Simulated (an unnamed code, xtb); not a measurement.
# CH3GaP+: which of two structures lies lower

Structure I: a singlet given by its coordinates. Structure II: a singlet given by its coordinates. Both are gas-phase species (loosely bound parts included), relaxed with B3LYP-D3(BJ)/def2-SVP.

I (Å):

```yaml
atoms:
  - { symbol: C, position_ang: [-0.2238, 1.9753, 1.3281] }
  - { symbol: Ga, position_ang: [0.6401, -1.8658, 0.4470] }
  - { symbol: P, position_ang: [1.0178, 0.8775, 1.1811] }
  - { symbol: H, position_ang: [-1.2604, 1.6745, 1.1432] }
  - { symbol: H, position_ang: [-0.0620, 3.0217, 1.6096] }
  - { symbol: H, position_ang: [2.2010, 1.6044, 1.4884] }
```

Close contacts (Å): C1–P3 1.66, Ga2–P3 2.86, C1–H4 1.10, C1–H5 1.10, P3–H6 1.42.

II (Å):

```yaml
atoms:
  - { symbol: C, position_ang: [-0.7543, 1.7280, 1.2227] }
  - { symbol: Ga, position_ang: [1.9044, 0.3505, 1.1130] }
  - { symbol: P, position_ang: [-0.3406, 0.2609, 0.4978] }
  - { symbol: H, position_ang: [-1.8087, 2.0263, 1.1262] }
  - { symbol: H, position_ang: [-0.1455, 2.4464, 1.7816] }
  - { symbol: H, position_ang: [3.4111, 0.3920, 1.5149] }
```

Close contacts (Å): C1–P3 1.69, Ga2–P3 2.33, C1–H4 1.10, C1–H5 1.10, Ga2–H6 1.56.

Which of the two would you expect CCSD(T)/def2-TZVPP electronic energies to favour?

Structure I; the calculation gives E(II) − E(I) = +85.9 kJ/mol.

How the difference moves with the method:

| level | geometry | E(II) − E(I) (kJ/mol) | departure from the last row (kJ/mol) | job, with rough time for the two |
| --- | --- | --- | --- | --- |
| B3LYP-D3(BJ)/def2-SVP | B3LYP-D3(BJ)/def2-SVP | +108.4 | +22.5 | optimisation, 25 s |
| HF/def2-TZVPP | B3LYP-D3(BJ)/def2-SVP | +108.5 | +22.6 | part of the CCSD(T) run |
| MP2/def2-TZVPP | B3LYP-D3(BJ)/def2-SVP | +76.8 | −9.2 | part of the CCSD(T) run |
| CCSD(T)/def2-TZVPP | B3LYP-D3(BJ)/def2-SVP | +85.9 |  | single point, 41 s |

None of the levels shown reverses the order. The largest departure from CCSD(T)/def2-TZVPP is that of HF/def2-TZVPP, 22.6 kJ/mol. Levels run at GFN2-xTB geometries aren't shown.

With harmonic frequencies from B3LYP-D3(BJ)/def2-SVP (ideal gas, rigid rotor, one conformer each, 298.15 K, 1 atm): the zero-point term adds −4.2 kJ/mol; ΔH is +80.7 and ΔG +86.1 kJ/mol.

The correlated steps freeze 15 core orbitals; the filled d shell of Ga is correlated, in a basis made for valence electrons. Run with the unnamed code; the last row on 2 threads of Intel(R) Xeon(R) Platinum 8375C CPU @ 2.90GHz (Ice Lake) on a shared host.
